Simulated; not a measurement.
Input:

Input:
```yaml
crystal:
  periodic: [false, false, false]
  atoms:
    - {symbol: C, position_ang: [-0.55605097, 0.18033122, 0.03102555]}
    - {symbol: N, position_ang: [0.60071743, -0.32134114, -0.04481058]}
    - {symbol: H, position_ang: [-1.42101256, -0.48252082, -0.00491200]}
    - {symbol: H, position_ang: [-0.76996694, 1.24934935, 0.13218350]}
    - {symbol: H, position_ang: [1.32226330, 0.40057215, 0.00024922]}
basis:
  gaussian:
    orbitals: def2-TZVPD
hamiltonian:
  xc: {name: SVWN5}
total_charge: 1
magnetization: {spin_polarized: true, initial_magnetization: 1}
```

**Question.** Predict the final energy.

**Answer.** -93.44720 Eh (SVWN5/def2-TZVPD). The basis has 101 functions.
